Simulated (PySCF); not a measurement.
**Steps of a relaxation of [Ac(MeCN)]3+**

[Ac(MeCN)]3+ (singlet). PySCF 2.14.0, RKS PBE0, Ac Stuttgart RSC 1997 with ECP60, N def2-SVP, C def2-SVP, H def2-SVP; non-relativistic Hamiltonian with scalar-relativistic core potentials where named; density fitting; no spin-orbit coupling. Origin of the start: template. Columns: position (Å) and force (eV/Å). Energies are counted from the last step; some of the 6 steps are shown. Forces carry noise of the integration grid, about 0.01 to 0.03 eV/Å.

Run from Python with OMP_NUM_THREADS=4. Where DIIS fails, smearing, a level shift and second-order steps follow.
It took 48 s on 4 threads of Arm Neoverse N1 (shared host), from the converged density of the start.

```xyz
7
step 0  E = 0.494 eV
Ac    0.0000    0.0000   -0.6115     0.00    0.00    2.21
N     0.0000    0.0000    2.0585     0.00    0.00   -3.61
C    -0.0001    0.0000    3.2185     0.00    0.00    2.56
C    -0.0001    0.0000    4.6785     0.00    0.00   -1.60
H    -1.0277    0.0000    5.0418    -0.57    0.00    0.15
H     0.5138   -0.8900    5.0418     0.29   -0.49    0.15
H     0.5138    0.8900    5.0418     0.29    0.49    0.15
```

```xyz
7
step 2  E = 0.021 eV
Ac    0.0000    0.0000   -0.3205     0.00    0.00   -0.18
N     0.0000    0.0000    2.0133     0.00    0.00    1.00
C    -0.0001    0.0000    3.2036     0.00    0.00   -1.29
C    -0.0001    0.0000    4.5969     0.00    0.00    1.05
H    -1.0565    0.0000    4.9920     0.40    0.00   -0.19
H     0.5281   -0.9149    4.9920    -0.20    0.35   -0.19
H     0.5282    0.9149    4.9920    -0.20   -0.35   -0.19
```

```xyz
7
step 3  E = 0.002 eV
Ac    0.0000    0.0000   -0.3423     0.00    0.00    0.14
N     0.0000    0.0000    2.0194     0.00    0.00    0.12
C    -0.0001    0.0000    3.2028     0.00    0.00   -0.29
C    -0.0001    0.0000    4.6112     0.00    0.00    0.20
H    -1.0491    0.0000    4.9927     0.12    0.00   -0.06
H     0.5244   -0.9085    4.9927    -0.06    0.10   -0.06
H     0.5244    0.9085    4.9927    -0.06   -0.10   -0.06
```

Task: Where does the relaxation end?

Result: It converges at step 5 in C3v:
```xyz
7
step 5  E = 0
Ac    0.0000    0.0000   -0.3311
N     0.0000    0.0000    2.0211
C    -0.0001    0.0000    3.2020
C    -0.0001    0.0000    4.6117
H    -1.0464    0.0000    4.9885
H     0.5231   -0.9062    4.9885
H     0.5231    0.9061    4.9885
```

Task: How did the contacts change?

Result: 
| contact | start (Å) | end (Å) |
| --- | --- | --- |
| Ac1–N2 (MeCN) | 2.670 | 2.352 |
